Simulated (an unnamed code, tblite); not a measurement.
Two members of one family (XC4), computed with the unnamed code in the gas phase. The two geometries come from different levels. HOMO and LUMO are taken over both spins. Binding counts from free atoms in the multiplicity of their measured ground term, without zero-point energy. The spins of the ions were chosen, not always searched. A dash marks a value that wasn't run or was left out as unsound. The structures are stationary points that may keep the symmetry of their start. Remarks come from the PBE and PBE0 runs and from stability tests at other levels; not every state was tested. A HOMO above zero means that the electron is unbound at that level and held by the basis, or that self-interaction error raises the level; the energy of removing that electron tells which.

First: BC4 (doublet, charge 0, r2SCAN-D4/def2-SVP geometry; reduced ion singlet).

```xyz
5

B     2.327    0.007   -1.270
C    -2.285   -0.006    1.247
C     1.116    0.003   -0.610
C    -1.150   -0.003    0.628
C    -0.008    0.000    0.005
```

```tsv
level	HOMO (eV)	LUMO (eV)	gap (eV)	vertical EA (eV)	binding per atom (eV)
PBE-D4/def2-SVP	-6.69	-5.22	1.47	–	5.53
PBE-D4/def2-TZVP	-6.90	-5.35	1.55	–	5.44
PBE-D4/def2-TZVPD	-6.92	-5.36	1.56	3.15	5.44
r2SCAN-D4/def2-TZVPD	-7.26	-4.69	2.57	3.01	5.16
PBE0-D4/def2-TZVPD	-8.17	-4.27	3.90	3.19	5.15
```

The relaxed quartet lies at 1.84 eV (r2SCAN-D4/def2-TZVP) to 2.17 eV (ωB97M-V/def2-TZVP) from the doublet. Remarks: spin-contaminated (⟨S²⟩ up to 0.86), spin-contaminated (⟨S²⟩ up to 3.88) (quartet).

Second: ScC4 (doublet, charge 0, PBE0-D4/def2-SVP geometry; reduced ion triplet).

Cartesian coordinates in Å:
```
Sc 1.193 0.660 -0.312
C -0.101 -0.495 -1.612
C -0.686 -0.559 -0.492
C -0.575 -0.138 0.822
C 0.169 0.533 1.595
```

Task: What does the change do? Estimate second minus first.

Result: 
| level | Δ HOMO (eV) | Δ LUMO (eV) | Δ gap (eV) | Δ vertical EA (eV) | Δ binding per atom (eV) |
| --- | --- | --- | --- | --- | --- |
| PBE-D4/def2-SVP | 2.80 | 1.72 | -1.08 | – | 0.09 |
| PBE-D4/def2-TZVP | 2.93 | 1.74 | -1.19 | – | – |
| PBE-D4/def2-TZVPD | 2.92 | 1.71 | -1.20 | -1.89 | – |
| r2SCAN-D4/def2-TZVPD | 3.03 | 1.22 | -1.81 | -1.77 | – |
| PBE0-D4/def2-TZVPD | 3.11 | 1.58 | -1.53 | -1.90 | 0.11 |

Metal–donor distances: 4 × C 2.17 to 2.25 Å. The relaxed quartet lies at 2.05 eV (r2SCAN0-D4/def2-TZVP) to 2.23 eV (BLYP-D4/def2-TZVP) from the doublet. Remarks: HOMO above zero (-1 triplet).

Time and hardware: 57 timed runs behind this (inputs of 5 atoms) needed up to 22 s of wall time each (median 2.5 s), on 1 to 4 threads of Intel Xeon 6975P-C or Intel Xeon Platinum 8259CL. For example: PBE-D4/def2-SVP single point in the unnamed code (2 runs), 0.8 to 1.1 s each on 4 threads; BLYP-D4/def2-TZVP single point in the unnamed code (2 runs), 1.9 to 2.9 s each on 4 threads; PBE0-D4/def2-TZVPD single point in the unnamed code (4 runs), 1.4 to 6.5 s each on 4 threads; r2SCAN-D4/def2-TZVPD single point in the unnamed code (4 runs), 1.7 to 9.5 s each on 4 threads; PBE0-D4/def2-SVP relaxation in the unnamed code, 6 s on 4 threads; wB97M-V/def2-TZVP single point in the unnamed code (2 runs), 9.5 to 21 s each on 4 threads. This isn't a like-for-like benchmark. The hosts were shared, and the unnamed code was a development build.
